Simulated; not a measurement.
The same path of CH7ClSi2 (11 atoms, charge 0, multiplicity 1) was run twice with different band settings. Lost on the way: Si1–C2, Si1–H6. Made: C2–H6.

The calculation used an electronic-structure code, RKS B3LYP/def2-SVP.

Relaxed end points:

```xyz
11
Properties=species:S:1:pos:R:3
Si 0.542 0.102 -0.011
C 0.689 -0.090 1.855
H -0.296 -0.259 2.318
H 1.341 -0.942 2.105
H 1.128 0.822 2.293
H 1.895 0.309 -0.605
Si -0.926 1.826 -0.659
H -2.290 1.563 -0.109
H -0.447 3.143 -0.134
H -1.011 1.906 -2.147
Cl -0.223 -1.679 -0.825
```

```xyz
11
Properties=species:S:1:pos:R:3
Si -0.116 -0.485 -1.279
C 1.454 0.083 1.839
H 0.470 -0.408 1.883
H 2.180 -0.504 2.419
H 1.377 1.097 2.256
H 1.807 0.144 0.796
Si -1.090 1.723 -0.921
H -2.331 1.808 -1.756
H -1.472 1.940 0.507
H -0.178 2.833 -1.344
Cl -1.698 -1.529 -0.318
```

Common settings: movable images 5; climbing image yes; optimiser quadratic models (default); start path through a guess of the saddle point; force threshold 0.03 eV/Å; iteration limit 60; end points relaxed.

| run | spring |
| --- | --- |
| 1 | 5.0 eV/Å² |
| 2 | 0.1 eV/Å² |

Q: What does each run give, and how far can it be trusted?

A: Run 1: converged after 14 iterations, highest image 3.085 eV above the first end. Neighbouring images differ by up to 2.2 eV, so the band resolves the path poorly. A vibrational analysis at the climbing image gives 2 clearly imaginary modes (1228i, 131i cm⁻¹): a point of higher order, so a lower path passes nearby.
Run 2: converged after 24 iterations, highest image 3.003 eV above the first end. The profile has 2 maxima (images 1, 3) with wells between them (image 2): this band takes more than one step, which may be the mechanism or a detour left from its start path. Neighbouring images differ by up to 3.0 eV, so the band resolves the path poorly. The order of the stationary point at the top wasn't checked.
The orbitals stay closed-shell, which can raise the energy where a bond breaks towards radicals; this wasn't checked here.

Wall time of the runs: B3LYP/def2-SVP relaxation (2 runs, 11 atoms), 56 to 76 s each; B3LYP/def2-SVP vibrational analysis, 3.2 min; B3LYP/def2-SVP path search (2 runs, 11 atoms), 5.3 to 8.7 min each. They ran on 2 threads of Arm Neoverse N1. Launch command: `dft run input.yaml --threads 2 --pin off --max-ram 3072MiB --backend cpu --events-out ev --progress --plain --runs-dir out`. This isn't a like-for-like benchmark. The hosts were shared, so the times are rough. The program was a development build.
